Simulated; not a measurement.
Someone proposes this structure and relaxes it. C4H11Ge (intended: SMILES [CH2]C(C)[CH2][GeH3]), positions of C3 and Ge5 exchanged.

```xyz
16

C     -1.8627    -0.8498    -0.6914
C     -0.6434    -0.0412    -0.5358
C      2.1671     0.0216     0.3941
C      0.4005    -0.8609     0.2608
Ge    -0.9184     1.2872     0.1588
H     -2.6810    -0.7410    -0.0058
H     -1.8525    -1.7118    -1.3309
H     -0.2039     0.1547    -1.5253
H     -1.6366     1.8730    -0.4115
H     -1.3213     1.1175     1.1557
H      0.0041     1.8625     0.2508
H      0.0125    -1.0628     1.2609
H      0.5352    -1.8301    -0.2264
H      2.2555     0.9969     1.5268
H      3.2604    -0.9819     0.5880
H      2.4844     0.7661    -0.8688
```
Charge 0, spin multiplicity 2.

### Question
What does the optimisation end at, by B3LYP (VWN5)/def2-TZVP, unrestricted as run?

### Answer
After 21 energy evaluations the energy has fallen by 20.30 eV and it rearranges, SMILES [CH2][C@@H]([GeH3])CC. Against the start: Newly counted as bonds: C3–C4 (1.98 → 1.53 Å), C3–H14 (1.50 → 1.09 Å), C3–H15 (1.50 → 1.09 Å), C3–H16 (1.50 → 1.09 Å). The end point (C1): minimum.

Final geometry:
```xyz
16

C     -1.6516    -0.9997    -0.7255
C     -0.4201    -0.2125    -0.5711
C      1.9927    -0.1787     0.3620
C      0.6549    -0.9118     0.2779
Ge    -0.9691     1.5794     0.2010
H     -1.9827    -1.6620     0.0647
H     -2.3296    -0.8237    -1.5498
H     -0.0073     0.0471    -1.5527
H     -2.1363     2.1393    -0.6343
H     -1.4415     1.3708     1.6545
H      0.1749     2.6205     0.1901
H      0.2630    -1.0828     1.2862
H      0.8215    -1.9060    -0.1506
H      1.9041     0.7860     0.8657
H      2.7231    -0.7719     0.9159
H      2.4040     0.0060    -0.6340
```

Another start of this set ends 0.50 eV lower at this level ([CH2][Ge@@H]([CH3])[CH2]C; C1). At the end point <S²> = 0.75. Bonds are judged by distance (1.2 times the sum of covalent radii, 1.32 for bridging hydrogen, 1.5 where pieces are held stiffly; atoms across a flat four-ring of two O, N, S or halogen bridges, and doubly bridged s-block atoms, are not joined).
